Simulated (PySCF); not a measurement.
# Level sweep

Compound: C2H7FOSi2.
Cartesian coordinates in Å at the PBE0-D3(BJ)/def2-SVP level; atoms count from 1:
```xyz
13
C2H7FOSi2 angstrom
F     -3.1862    1.5075    0.5392
C     -2.0419    0.9075    0.2361
C     -1.9124   -0.4148    0.1490
Si    -0.2876   -1.1940   -0.2861
O      0.8282    0.0266   -0.4535
Si     2.3510    0.5469   -0.0523
H     -1.2306    1.6243    0.0693
H     -2.8032   -1.0262    0.3359
H     -0.3874   -1.9498   -1.5695
H      0.1479   -2.1460    0.7826
H      3.3191   -0.5910   -0.0769
H      2.7687    1.5798   -1.0413
H      2.3435    1.1465    1.3160
```

PySCF, dipoles from the SCF density, polarisabilities from static response with core orbitals frozen. One conformer (not necessarily the lowest) at the PBE0-D3(BJ)/def2-SVP geometry, without solvent, vibrations or thermal averaging.

Problem. How do dipole and polarisability depend on functional and basis here?

Solution. 

```tsv
level	μ (D)	α (Å³)	anisotropy (Å³)
LDA/def2-SVPD	0.957	12.78	3.63
PBE/def2-SVPD	0.828	12.54	3.62
B3LYP/def2-SVPD	1.019	12.07	3.30
PBE0/def2-SVPD	0.984	11.99	3.29
BHandHLYP/def2-SVPD	1.173	11.56	3.04
CAM-B3LYP/def2-SVPD	1.108	11.90	3.18
wB97X-D/def2-SVPD	1.031	11.91	3.15
LC-wPBE/def2-SVPD	1.062	11.70	3.14
HF/def2-SVPD	1.222	11.05	2.80
PBE0/6-31G*	0.795	9.54	3.47
PBE0/def2-SVP	0.912	10.24	3.29
PBE0/6-31+G*	1.117	10.92	3.02
PBE0/aug-cc-pVDZ	0.938	12.24	3.29
PBE0/def2-TZVP	0.827	11.43	3.33
```

The anisotropy is √(½[(α1 − α2)² + (α2 − α3)² + (α3 − α1)²]). The dipole runs from 0.79 D (PBE0/6-31G*) to 1.22 D (HF/def2-SVPD). No reference polarisability is at hand; against PBE0 in the largest diffuse basis at hand (aug-cc-pVDZ) the other PBE0 rows deviate by 6-31G* -22%, def2-SVP -16%, 6-31+G* -11%, def2-SVPD -2%, def2-TZVP -7%. In one basis (def2-SVPD) the functionals order the polarisability from HF (lowest) to LDA (highest), a spread of 16%. With PBE0 the polarisability is 10.40 Å³ without diffuse functions (mean of 6-31G*, def2-SVP and def2-TZVP) and 11.72 Å³ with them (mean of 6-31+G*, def2-SVPD and aug-cc-pVDZ).

Time and hardware: 14 timed runs behind this (inputs of 13 atoms) needed 11 s to 2.9 min of wall time each (median 76 s), on one thread of Arm Neoverse V1. For example: TDDFT PBE0/6-31G*, 11 s; TDDFT HF/def2-SVPD, 18 s; TDDFT PBE0/def2-TZVP, 42 s; TDDFT PBE0/def2-SVPD, 1.9 min; TDDFT LC-wPBE/def2-SVPD, 2.2 min; TDDFT PBE/def2-SVPD, 2.9 min. This isn't a like-for-like benchmark. The hosts were shared with other jobs, which can slow a run.
